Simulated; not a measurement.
Results of a calculation; reference values are marked as such.
Problem. These are the eigenvalues of the occupied orbitals of an atom or ion with whole-number occupations (hartree). Level of theory: Dirac Kohn-Sham, BLYP, spin-unpolarised, spherical densities, point nucleus (a radial shooting solver on a logarithmic mesh with Libxc functionals).

orbital  eigenvalue
1s1/2     -5655.857
2s1/2     -1106.149
2p1/2     -1069.462
2p3/2     -817.8112
3s1/2     -289.9692
3p1/2     -273.4915
3p3/2     -213.8010
3d3/2     -189.3108
3d5/2     -178.1579
4s1/2     -79.68584
4p1/2     -72.06395
4p3/2     -55.64414
4d3/2     -44.05227
4d5/2     -41.20085
4f5/2     -25.92589
4f7/2     -25.11993
5s1/2     -19.88607
5p1/2     -16.69927
5p3/2     -12.32703
5d3/2      -7.77289
5d5/2      -7.13323
6s1/2      -4.14161
6p1/2      -3.15252
6p3/2      -2.41759
5f5/2      -2.05366
5f7/2      -1.95100

Which element is it, and in what charge state? The configuration may be excited. Open shells, if any, fill j = l - 1/2 first.

Solution. Z = 103, lawrencium, charge +4: Lr4+ in [Rn] 5f13. The list shows which subshells hold electrons but not how many an open one holds; the 1s level, -5655.9 hartree, gives Z - s = 106.4 by -(Z - s)^2/2, which with screening and relativity narrows Z to a few neighbours, and the depths of the outer levels then fix element, charge and occupations together.

Cost: the run behind this took 0.2 s of wall time on one thread (processor not recorded).
